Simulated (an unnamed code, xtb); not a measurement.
GFN2-xTB against PBE0-D3(BJ) for C2H7BO (SMILES CB(C)O), multiplicity 1. Each level is taken at its own relaxed geometries (xtb for GFN2-xTB; the unnamed code for the rest; where no basis is named, def2-TZVP; correlated levels with the program's default frozen cores; DFT functionals carry a dispersion term only where D3 is named).

The structure compared is the lowest at PBE0-D3(BJ) among those that both levels reach and that pass the checks made (modes over 15 cm⁻¹, clear bonding, no singlet with degenerate open orbitals and, where defined, T1 under 0.022 for singlets or 0.03 for open shells and <S²> within 0.1 of the pure value). Its geometry at PBE0-D3(BJ):

```xyz
11

C      1.1422    -0.3289     0.6579
B     -0.0555     0.3812    -0.0796
C     -1.2871    -0.4209    -0.6284
O     -0.0663     1.7320    -0.2664
H      0.8081    -0.6619     1.6478
H      1.4564    -1.2350     0.1317
H      2.0238     0.3019     0.8063
H     -2.1204     0.2228    -0.9148
H     -1.6421    -1.1654     0.0902
H     -0.9824    -0.9873    -1.5169
H      0.7235     2.1614     0.0722
```
Charge 0, spin multiplicity 1.

```json
[
 {"quantity": "mean C–B bond (Å)", "GFN2-xTB": "1.592", "PBE0-D3(BJ)": "1.572", "MP2": "1.576", "GFN2-xTB − PBE0-D3(BJ)": "+0.020"},
 {"quantity": "mean C–H bond (Å)", "GFN2-xTB": "1.088", "PBE0-D3(BJ)": "1.094", "MP2": "1.093", "GFN2-xTB − PBE0-D3(BJ)": "-0.007"},
 {"quantity": "mean O–B bond (Å)", "GFN2-xTB": "1.339", "PBE0-D3(BJ)": "1.364", "MP2": "1.371", "GFN2-xTB − PBE0-D3(BJ)": "-0.025"},
 {"quantity": "mean O–H bond (Å)", "GFN2-xTB": "0.958", "PBE0-D3(BJ)": "0.961", "MP2": "0.965", "GFN2-xTB − PBE0-D3(BJ)": "-0.002"},
 {"quantity": "highest mode (cm⁻¹)", "GFN2-xTB": "3592", "PBE0-D3(BJ)": "3871", "MP2": "3824", "GFN2-xTB − PBE0-D3(BJ)": "-279"},
 {"quantity": "harmonic zero-point energy (kcal/mol)", "GFN2-xTB": "57.07", "PBE0-D3(BJ)": "57.91", "MP2": "58.36", "GFN2-xTB − PBE0-D3(BJ)": "-0.85"}
]
```

The ab initio and DFT runs are restricted. MP2 started from a stationary point reached with PBE0-D3(BJ)/def2-TZVP. Only some starts were tried; other isomers or loose complexes may lie lower. Modes are matched by rank, not by symmetry. 

PBE0-D3(BJ) is itself an approximate functional, so these are differences between two approximations. Differences are taken before rounding.
Bonds are judged by distance (1.2 times the sum of covalent radii, 1.32 for bridging hydrogen, 1.5 where pieces are held stiffly; atoms across a flat four-ring of two O, N, S or halogen bridges, and doubly bridged s-block atoms, are not joined).
